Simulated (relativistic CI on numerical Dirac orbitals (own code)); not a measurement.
## Fr29+: q coefficients and field-shift factors

Calculated at this level of theory: Dirac-Coulomb-Breit CI, KLI orbitals optimised for each configuration, derivatives by finite differences, unscaled Slater integrals, QED left out (own radial code, finite nucleus).

Configurations in the expansion (outside the closed core [Ar] 3d10 4s2): 4p6.4d10.4f12, 4p6.4d10.4f11.5s, 4p6.4d9.4f13, 4p6.4d10.4f10.5s2, 4p6.4d10.4f11.5p, 4p6.4d8.4f14, 4p6.4d10.4f11.5d, 4p5.4d10.4f13. Levels of other configurations are missing.

With x = (α/α₀)² − 1 an excitation energy changes as ω = ω₀ + qx; K = 2q/ω₀ is the relative enhancement. Terms are leading LS components, so labels can repeat. The field-shift factor is F = δν/δ⟨r²⟩ for the transition from the lowest level.

Lowest level 4p6.4d10.4f12 3H_6.

| Level | ω₀ (cm⁻¹) | q (cm⁻¹) | F (GHz/fm²) |
| --- | --- | --- | --- |
| 4p6.4d10.4f12 3F_4 | 11591 | -1803 | 0.0815 |
| 4p6.4d10.4f12 1D_2 | 49188 | 4592 | 1.21 |
| 4p6.4d10.4f12 3H_5 | 60095 | 57770 | 5.09 |
| 4p6.4d10.4f12 3F_4 | 72672 | 58750 | 5.38 |
| 4p6.4d10.4f12 3F_3 | 76541 | 58430 | 5.42 |
| 4p6.4d10.4f12 3P_0 | 110153 | 11410 | 2.92 |
| 4p6.4d10.4f12 3P_2 | 112139 | 59530 | 6.16 |
| 4p6.4d10.4f12 1I_6 | 126883 | 53290 | 6.03 |
| 4p6.4d10.4f12 3H_4 | 130449 | 116800 | 10.5 |
| 4p6.4d10.4f12 3P_1 | 137707 | 58810 | 6.57 |
| 4p6.4d10.4f12 1D_2 | 169904 | 110400 | 10.7 |
| 4p6.4d10.4f12 1S_0 | 259828 | 104800 | 12.4 |
| 4p6.4d10.4f11.5s 5I°_8 | 982793 | -964800 | 2210 |

At this charge energies of transitions that change n are usually good to better than 1 %, and those within a shell (Δn = 0) to a few per cent. Terms inside the open d or f shell come out 10 to 20 % too wide with unscaled integrals.

Which transition from the lowest level has the largest |K|?

4p6.4d10.4f11.5s 5I°_8 at 982793 cm⁻¹, K = -1.96.
